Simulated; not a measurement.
A set of 12 reactions (carbene extrusion), with CCSD(T)/CBS values in kJ/mol:

```json
{"reaction": "`C[SiH2][SiH]1C=N1` → `[SiH3][SiH]1C=N1` + `[CH2]` (triplet)", "ΔE": "476.1"}
{"reaction": "`FC([SiH3])[SiH2]S` → `[CH]F` + `[SiH3][SiH2]S`", "ΔE": "369.0"}
{"reaction": "`CB(Cl)O[SiH3]` → `[SiH3]OBCl` + `[CH2]` (triplet)", "ΔE": "488.2"}
{"reaction": "`CC(O)O` → `[CH2]` (triplet) + `OCO`", "ΔE": "457.5"}
{"reaction": "`CO[Si](N)(O)O` → `[CH2]` (triplet) + `N[Si](O)(O)O`", "ΔE": "377.9"}
{"reaction": "`[CH3][AlH][SH]` → `[CH2]` (triplet) + `[AlH2][SH]`", "ΔE": "481.3"}
{"reaction": "`CCSC(C)C` → `CCSCC` + `[CH2]` (triplet)", "ΔE": "439.8"}
{"reaction": "`CCO[SiH2]OC` → `CO[SiH2]OC` + `[CH2]` (triplet)", "ΔE": "449.1"}
{"reaction": "`CB(O)CN` → `[CH2]` (triplet) + `CB(N)O`", "ΔE": "282.1"}
{"reaction": "`OBC[SiH3]` → `[CH2]` (triplet) + `OB[SiH3]`", "ΔE": "518.3"}
{"reaction": "`COC(C)=O` → `COC=O` + `[CH2]` (triplet)", "ΔE": "464.1"}
{"reaction": "`CC[Si]S` → `[CH2]` (triplet) + `C[Si]S`", "ΔE": "417.1"}
```

Gas-phase electronic energies from the program, PBE0-D4/def2-TZVP geometries. CCSD(T)/CBS is the MP2 limit (def2-TZVPP, def2-QZVPP) plus CCSD(T) − MP2 in def2-TZVPP, frozen cores. Small cases extrapolate CCSD(T) itself. Functionals use def2-TZVPP. B3LYP here is the variant with VWN-RPA as its local correlation; programs differ in this. Triplets are unrestricted, without spin–orbit coupling. Each species was taken in one conformer, which may not be the lowest.

Task: Give the mean, mean absolute and largest difference (level minus CCSD(T)/CBS, kJ/mol) for: PBE0-D4, B3LYP-D4, ωB97X-V, ωB97M-V, PBE, r2SCAN, B3LYP, MP2/def2-TZVPP, SCS-MP2/def2-TZVPP, CCSD/def2-TZVPP, CCSD(T)/def2-TZVPP, MP2/def2-QZVPP, SCS-MP2/def2-QZVPP, CCSD/CBS(def2). (Best estimate.)

Result: the program gave:
```
             level   mean  mean absolute  largest
           PBE0-D4   -0.9            3.5     15.5
          B3LYP-D4   -7.0            7.1    -11.2
           ωB97X-V   10.1           10.1     16.5
           ωB97M-V    3.6            3.6      6.5
               PBE   -0.6            2.5     -8.1
            r2SCAN  -19.9           22.7    -27.7
             B3LYP  -17.3           17.3    -23.7
    MP2/def2-TZVPP    3.6            4.3     24.0
SCS-MP2/def2-TZVPP    1.8            1.9      5.5
   CCSD/def2-TZVPP  -21.7           21.7    -24.3
CCSD(T)/def2-TZVPP  -11.1           11.1    -12.7
    MP2/def2-QZVPP   10.0           10.0     28.6
SCS-MP2/def2-QZVPP    9.4            9.4     13.2
    CCSD/CBS(def2)  -10.7           10.7    -12.9
```

The largest T1 diagnostic in the set is 0.018, for `[CH]F` (customary mark 0.02).

CCSD(T)/CBS is a level of theory with its own doubt, and the functionals carry their triple-zeta basis error, so these figures describe this set and don't rank the functionals.

Wall-clock times of runs on species here (3 to 18 atoms): PBE0-D4/def2-TZVPP single point (26 runs), 0.5 to 10 s each on 2 to 4 threads, plus one NVIDIA H100 GPU for 3 of the runs; wB97X-V/def2-TZVPP single point (26 runs), 0.96 to 13 s each on 2 to 4 threads, plus one NVIDIA H100 GPU for 3 of the runs; MP2/def2-QZVPP single point (18 runs), 3.4 to 32 s each on 2 to 4 threads, plus one NVIDIA H100 GPU for 3 of the runs; PBE0-D4/def2-TZVP vibrational analysis (20 runs), 1.9 s to 6.8 min each on 2 to 4 threads, plus one NVIDIA H100 GPU for one of the runs. They ran on various AMD EPYC, Arm Neoverse and Intel Xeon processors (where recorded). Some hosts and some GPUs were shared, and the program was a development build.
